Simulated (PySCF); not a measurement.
# Partial charges of Cu(PH3)(CF3)

Species: Cu(PH3)(CF3), CH3CuF3P (singlet state).
Cartesian coordinates in Å at the PBE0-D3(BJ)/def2-SVP level; atoms count from 1:
```
atom  x, y, z in Å
Cu1    0.0205   -0.0315   -0.1653
P2     0.0104   -0.0509    2.0605
H3     1.0947    0.5345    2.7620
H4    -0.0397   -1.2871    2.7537
H5    -1.0489    0.6061    2.7369
C6     0.0223    0.0246   -2.1307
F7    -1.0604   -0.5621   -2.7083
F8     1.0925   -0.5917   -2.6993
F9     0.0412    1.2886   -2.6350
```

Density: PBE0/pcSseg-1 (pcSseg-2 on Cu) (PySCF); schemes: Mulliken, IAO, Hirshfeld and ESP-fitted. Geometry: PBE0-D3(BJ)/def2-SVP; no solvent, vibrations or thermal averaging.

Task: At which atom do the 4 schemes differ most?

Result: At C6: from +0.059 (Hirshfeld) to +0.600 e (Mulliken), 0.541 e apart.

Task: For which atoms does the sign change between the 4 schemes (beyond +0.03 e in one, beyond −0.03 e in another)?

Result: P2.

Task: Give the atomic charges in each scheme.

Result: In e:

```csv
atom,environment,Mulliken,IAO,Hirshfeld,ESP-fitted
Cu1,copper bonded to C and P,+0.081,+0.433,+0.166,+0.079
P2,phosphorus bonded to Cu and 3 H,-0.056,+0.087,+0.166,+0.142
H3,hydrogen on P2,+0.100,+0.024,+0.028,+0.055
H4,hydrogen on P2,+0.100,+0.024,+0.028,+0.053
H5,hydrogen on P2,+0.100,+0.024,+0.028,+0.054
C6,carbon bonded to Cu and 3 F,+0.600,+0.364,+0.059,+0.179
F7,fluorine bonded to C,-0.308,-0.318,-0.158,-0.187
F8,fluorine bonded to C,-0.307,-0.318,-0.158,-0.186
F9,fluorine bonded to C,-0.309,-0.319,-0.158,-0.189
```

Mean size of the charges over all atoms: Mulliken 0.218 e, IAO 0.212 e, ESP-fitted 0.125 e, Hirshfeld 0.105 e. Each set sums to the total charge, 0, to within 0.001 e. The Mulliken scheme counts on each atom the diagonal of the density matrix times the overlap matrix over that atom's basis functions. The IAO scheme projects the occupied orbitals on a minimal set of polarised atomic orbitals and counts the electrons in each atom's part of it.

Task: How closely do the schemes follow one another over all atoms?

Result: Correlation coefficient and root-mean-square difference: Hirshfeld with ESP-fitted 0.92, 0.055 e; IAO with ESP-fitted 0.89, 0.155 e; IAO with Hirshfeld 0.89, 0.166 e; Mulliken with ESP-fitted 0.86, 0.172 e; Mulliken with IAO 0.84, 0.156 e; Mulliken with Hirshfeld 0.64, 0.219 e.

Task: How many electrons does the ESP-fitted scheme count on C6?

Result: Z − q = 6 − (+0.179) = 5.821.

These values come from a run that also computed NMR shieldings. Time: 40 s wall (grids of density and orbitals included); peak memory 1.0 GiB. Hardware: one thread of an Intel Xeon Platinum 8259CL at 2.50 GHz, shared host.
